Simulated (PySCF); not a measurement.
**Calculated NMR data**

Calculated, not measured (PySCF): GFN2-xTB structure, shieldings: GIAO PBE0/pcSseg-1. No solvent, a single conformation, non-relativistic, fast rotation and ring inversion assumed for equivalent nuclei.

References, each an isolated molecule treated in the same way: 1H and 13C against TMS. Splittings of carbon signals by F and P are missing where no couplings were computed. Where no couplings were computed, multiplicities follow the n + 1 count of equivalent neighbours, and m marks all less simple cases (inequivalent or close neighbours, rings, F or P nearby). Shifts are as computed. Against solution values, carbons near 30 ppm lie about +3 ppm off and those near 130 ppm about +5 ppm. Of 1309 compounds with measured shifts, 239 miss one by over three times the rms of a fit or turn the order of signals round; such compounds aren't used in these exercises. OH and NH positions are gas-phase values without hydrogen bonding to other molecules.

**1.** `C[C@@]1(F)C=C[C@@H](F)CC1`, C$_{7}$H$_{10}$F$_{2}$. 1H NMR (600 MHz, computed): δ 6.25 (m, 1H), 6.17 (m, 1H), 5.40 (m, 1H), 2.24 (m, 1H), 2.07 (m, 1H), 1.98 (m, 1H), 1.72 (m, 1H), 1.52 (m, 3H). 13C{1H} NMR (computed): δ 142.7 (CH), 138.9 (CH), 94.2 (C), 91.9 (CH), 37.8 (CH2), 33.3 (CH2), 28.5 (CH3).

**2.** `C=CC(=C)[Si@@H](N)P`, C$_{4}$H$_{10}$NPSi. 1H NMR (600 MHz, computed): δ 6.78 (m, 1H), 6.10 (m, 1H), 5.85 (m, 1H), 5.81 (m, 1H), 5.50 (m, 1H), 5.50 (m, 1H), 1.11 (m, 2H), 0.56 (br s, 2H). 13C{1H} NMR (computed): δ 153.9, 150.2, 139.9, 122.8.

**3.** SMILES C/C(F)=C(\CF)[SiH2]C[SiH3], C$_{5}$H$_{12}$F$_{2}$Si$_{2}$. 1H NMR (600 MHz, computed): δ 5.27 (m, 2H), 4.49 (t, 2H), 3.95 (t, 3H), 2.06 (m, 3H), 0.07 (m, 2H). 13C{1H} NMR (computed): δ 170.3 (C), 120.0 (C), 84.6 (CH2), 18.0 (CH3), -9.5 (CH2).

**4.** SMILES O=C(C)C#C[Si@H](N)[SiH3], C$_{4}$H$_{9}$NOSi$_{2}$. 1H NMR (600 MHz, computed): δ 5.09 (q, 1H), 3.52 (d, 3H), 2.31 (s, 3H), 0.58 (br s, 2H). 13C{1H} NMR (computed): δ 188.2, 108.5, 104.7, 36.7.

Time and hardware: 4 timed runs behind this (PBE0/pcSseg-1 NMR shielding; inputs of 17 to 21 atoms) needed 39 to 61 s of wall time each, on one thread of Arm Neoverse N1 or Arm Neoverse V1. The hosts were shared with other jobs, which can slow a run.
